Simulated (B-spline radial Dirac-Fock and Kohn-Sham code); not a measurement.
## Binding energies of As⁵⁺

System: As⁵⁺, [Ar] 3d10, inside a Watson sphere of charge -5 and radius 2.2 Å (a model of the Madelung potential; inside it an electron's potential energy is raised by 32.7 eV); nuclear rms radius 4.0968 fm (A = 75).

Input of the calculation (task.json; shells as n, l, electrons):

```json
{"items": [{
  "Z": 33,
  "q": 5,
  "cfg": [[1, 0, 2], [2, 0, 2], [2, 1, 6], [3, 0, 2], [3, 1, 6], [3, 2, 10]],
  "A": 75,
  "rrms": 4.0968,
  "watson": [-5, 2.2],
  "do": ["binding"]
}]}
```

Command: `python xray_run.py task.json out`

Model: Dirac-Fock ΔSCF + Breit + QED. Program: a radial finite-basis atomic code. The model has no electron correlation. Energies are counted from the vacuum level.

All terms are in eV, carry their sign (relaxation lowers the binding energy) and add up to the binding energy; ⟨r⟩ is the mean radius of the orbital in the initial state.

```tsv
subshell	−ε (Koopmans)	relaxation	Breit	QED	binding energy	⟨r⟩ (bohr)
K (1s)	11987.7	-46.91	-16.65	-8.08	11916.1	0.045
L1 (2s)	1607.8	-21.94	-1.24	-0.88	1583.7	0.202
L2 (2p1/2)	1434.2	-24.13	-2.16	0.10	1408.0	0.175
L3 (2p3/2)	1397.3	-23.72	-1.41	0.01	1372.1	0.178
M1 (3s)	259.2	-4.30	-0.14	-0.14	254.6	0.596
M2 (3p1/2)	199.3	-4.22	-0.25	0.01	194.9	0.607
M3 (3p3/2)	194.0	-4.06	-0.14	0.00	189.8	0.617
M4 (3d3/2)	91.01	-4.01	-0.03	0.01	86.98	0.654
M5 (3d5/2)	90.21	-3.94	0.01	0.01	86.28	0.658
```

For the deepest level, K (1s), the Breit terms make up -0.140 % of the binding energy, QED -0.068 % and orbital relaxation -0.394 %.

Spin-orbit splittings: 2p 35.89 eV, 3p 5.08 eV, 3d 0.70 eV.
